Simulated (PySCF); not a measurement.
Two species compared at the same levels of theory.

First species: C5H8N2Si2.
Atom-mapped SMILES: `[CH:1]#[C:2][C:3]#[C:4][Si@H:5]([N:6]=[CH2:7])[SiH2:8][NH2:9]` (hydrogens: H10 on C1; H11 on Si5; H12, H13 on C7; H14, H15 on Si8; H16, H17 on N9)

Structure used (GFN2-xTB), in Å, numbered top down from 1:
```xyz
17
C5H8N2Si2 angstrom
C      3.7452   -1.4561   -2.2899
C      2.9020   -0.8555   -1.6721
C      1.9460   -0.1832   -0.9799
C      1.0993    0.4429   -0.3737
Si    -0.2641    1.2528    0.5931
N     -0.3011    0.8885    2.2739
C      0.2195    0.0208    3.0032
Si    -2.3252    0.6831   -0.2638
N     -2.1029   -0.7854   -1.1398
H      4.4835   -1.9755   -2.8234
H      0.0697    2.6819    0.6218
H      0.9381   -0.7307    2.6634
H     -0.0359   -0.0130    4.0602
H     -3.3794    0.3604    0.7004
H     -2.8283    1.8037   -1.0847
H     -2.8937   -1.2163   -1.5911
H     -1.2797   -0.9064   -1.7076
```

Second species: C₂H₁₅NSi₄.
InChI=1S/C2H15NSi4/c1-3-6-7(2,4)5/h3H,6H2,1-2,4-5H3

Levels: PBE0/pcSseg-1 for dipole moment, HOMO energy, LUMO energy and HOMO–LUMO gap; GFN2-xTB for rotational constant A and rotational constant C. Geometries: GFN2-xTB. Each species is one conformer at its optimised geometry, gas phase, non-relativistic unless stated; the electronic structure was computed with PySCF and density fitting.

Dipoles, sizes and rotational constants follow the conformer. The torsions of the flexible species, by atom-mapped SMILES:
- `[CH:1]#[C:2][C:3]#[C:4][Si@H:5]([N:6]=[CH2:7])[SiH2:8][NH2:9]`: C4–Si5–N6–C7 -16°, C4–Si5–Si8–N9 22°, H–N9–Si8–Si5 179°, H–N9–Si8–Si5 -41°
- `[CH3:1][NH:2][SiH2:3][Si:4]([CH3:5])([SiH3:6])[SiH3:7]`: C1–N2–Si3–Si4 174°, N2–Si3–Si4–C5 171°

Values for the first species:

- Dipole moment: 2.24 D
- HOMO energy: -7.07 eV
- LUMO energy: -1.47 eV
- HOMO–LUMO gap: 5.60 eV
- Rotational constant A: 1.406 GHz
- Rotational constant C: 0.495 GHz

Problem. Estimate the same properties for the second species, and the change in each.

Solution. 
```json
{"property": "dipole moment", "first": "2.24 D", "second": "0.76 D", "second less first": "-1.48 D"}
{"property": "HOMO energy", "first": "-7.07 eV", "second": "-6.70 eV", "second less first": "+0.37 eV"}
{"property": "LUMO energy", "first": "-1.47 eV", "second": "-0.74 eV", "second less first": "+0.73 eV"}
{"property": "HOMO–LUMO gap", "first": "5.60 eV", "second": "5.96 eV", "second less first": "+0.36 eV"}
{"property": "rotational constant A", "first": "1.406 GHz", "second": "1.216 GHz", "second less first": "-0.190 GHz"}
{"property": "rotational constant C", "first": "0.495 GHz", "second": "0.623 GHz", "second less first": "+0.128 GHz"}
```

On the first: In atomic units the dipole is 0.88 e·bohr (1 au = 2.5417 D).

On the second: A dipole of 0.76 D is allowed in C1, and pure rotational transitions are dipole-allowed. The dipole equals about 2.5 × 10⁻³⁰ C·m (1 D = 3.33564 × 10⁻³⁰ C·m).

Of two timed runs behind this (PBE0/pcSseg-1 NMR shielding; inputs of 17 to 22 atoms), the shorter took 67 s of wall time and the longer 74 s, on one thread of Arm Neoverse N1 or Arm Neoverse V1. The hosts were shared with other jobs, which can slow a run.
